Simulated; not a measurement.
Question: Species: Th II. Configuration: [Rn] 6d1 7s2. Calculated with a radial shooting solver on a logarithmic mesh with Libxc functionals: Dirac Kohn-Sham, exchange-only LDA, spin-unpolarised, spherical densities, finite nucleus; open shells are shared between the two j in proportion to 2j + 1; Fermi nuclear charge, rms radius 5.7848 fm. Some entries of the table are withheld. Estimate them.

| orbital | occ. | eigenvalue (hartree) | <r^2> (bohr^2) | <1/r> (bohr^-1) |
|---|---|---|---|---|
| 1s1/2 | 2 | -4027.255 | 0.0002791 | 117.7 |
| 2s1/2 | 2 | -746.2679 | 0.004125 | 29.63 |
| 2p1/2 | 2 | -719.9732 | 0.002851 | 29.62 |
| 2p3/2 | 4 | -593.9638 | 0.004019 | 22.21 |
| 3s1/2 | 2 | -187.1412 | (1) | 10.81 |
| 3p1/2 | 2 | -175.0102 | (2) | 10.73 |
| 3p3/2 | 4 | -146.1572 | (3) | 8.771 |
| 3d3/2 | 4 | -126.4530 | 0.02269 | 8.677 |
| 3d5/2 | 6 | -120.5259 | 0.02433 | 8.273 |
| 4s1/2 | 2 | -47.15742 | 0.1245 | 4.630 |
| 4p1/2 | 2 | (4) | 0.1244 | 4.525 |
| 4p3/2 | 4 | (5) | 0.1528 | 3.847 |
| 4d3/2 | 4 | -25.42971 | 0.1532 | 3.667 |
| 4d5/2 | 6 | -24.05202 | 0.1624 | 3.524 |
| 4f5/2 | 6 | -12.46149 | 0.1590 | 3.248 |
| 4f7/2 | 8 | -12.11027 | 0.1636 | 3.194 |
| 5s1/2 | 2 | -10.56331 | 0.5451 | 2.038 |
| 5p1/2 | 2 | -8.47637 | 0.5961 | 1.928 |
| 5p3/2 | 4 | -6.76004 | 0.7333 | 1.679 |
| 5d3/2 | 4 | -3.69300 | 0.9499 | 1.453 |
| 5d5/2 | 6 | -3.44094 | 1.010 | 1.401 |
| 6s1/2 | 2 | -1.90563 | 2.628 | 0.8665 |
| 6p1/2 | 2 | -1.29995 | 3.288 | 0.7692 |
| 6p3/2 | 4 | -1.00583 | 4.199 | 0.6687 |
| 7s1/2 | 2 | -0.34156 | 15.82 | 0.3358 |
| 6d3/2 | 0.4 | -0.32742 | 9.245 | 0.4516 |
| 6d5/2 | 0.6 | -0.30482 | 10.06 | 0.4318 |
| 7p1/2 | 0 | -0.21982 | 23.31 | 0.2749 |
| 7p3/2 | 0 | -0.18422 | 29.32 | 0.2438 |
| 7d3/2 | 0 | -0.07116 | 85.56 | 0.1470 |
| 7d5/2 | 0 | -0.06866 | 91.52 | 0.1424 |

Answer: 
(1) 3s1/2 <r^2> (bohr^2): 0.02668
(2) 3p1/2 <r^2> (bohr^2): 0.02399
(3) 3p3/2 <r^2> (bohr^2): 0.03015
(4) 4p1/2 eigenvalue (hartree): -41.70209
(5) 4p3/2 eigenvalue (hartree): -34.25696

The calculation behind this took 0.3 s of wall time on one thread (processor not recorded).
